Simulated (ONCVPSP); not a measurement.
## Wu-Cohen ONCV dataset for chromium (Cr), scalar-relativistic all-electron reference.

- Element: chromium (Cr)
- Generator: ONCVPSP 4.0.1
- Type: optimised norm-conserving Vanderbilt (ONCV)
- Functional: Wu-Cohen
- Relativity: scalar-relativistic
- Frozen core: [Ne]
- Valence charge: 14
- Reference configuration: 3s2 3p6 3d5 4s1
- Partial waves: 3s+4s: rc 1.65 bohr, ncon 4, nbas 7, qcut 5.7 1/bohr, 2 projectors; 3p: rc 1.25 bohr, ncon 3, nbas 6, qcut 9 1/bohr, 2 projectors, debl 1.3 Ha; 3d: rc 1.05 bohr, ncon 4, nbas 7, qcut 10 1/bohr, 3 projectors, debl 3.6 Ha
- Local potential: polynomial inside 1.05 bohr (lpopt 5, dvloc0 0 Ha)
- Core correction: none

In the p channel the program set the typed energies aside and used -1.667, 0.250 Ha.

All-electron outer shells of the reference configuration (Wu-Cohen, scalar-relativistic, ld1.x):

```csv
shell,level (eV),outermost node (bohr),outermost maximum (bohr)
2p,-560.69,–,0.20
3s,-73.79,0.36,0.78
3p,-45.35,0.33,0.80
4s,-4.01,1.12,2.74
3d,-2.93,–,0.84
```

(1) Estimate the cutoffs (Ha) at which the residual kinetic energy of the hardest occupied pseudo-wave falls to 1 and 0.1 mHa per electron.

(2) What does a ghost test show?

(3) Which valence shell sets the plane-wave cutoff?

## Answers

(1) 127 Ha and 159 Ha.

(2) No bound ghost flagged; GHOST(+) flags only above 600 eV.

(3) 3d: 127 Ha for 1 mHa per electron, against 26 Ha for 3p.

Its largest configuration-test error is +1.0 meV (3s2 3p6 3d5 4s0). 2 of 4 tests not solved or not reliable.

The ONCVPSP run behind this took 4.8 s (wall time) on one thread (processor not recorded).
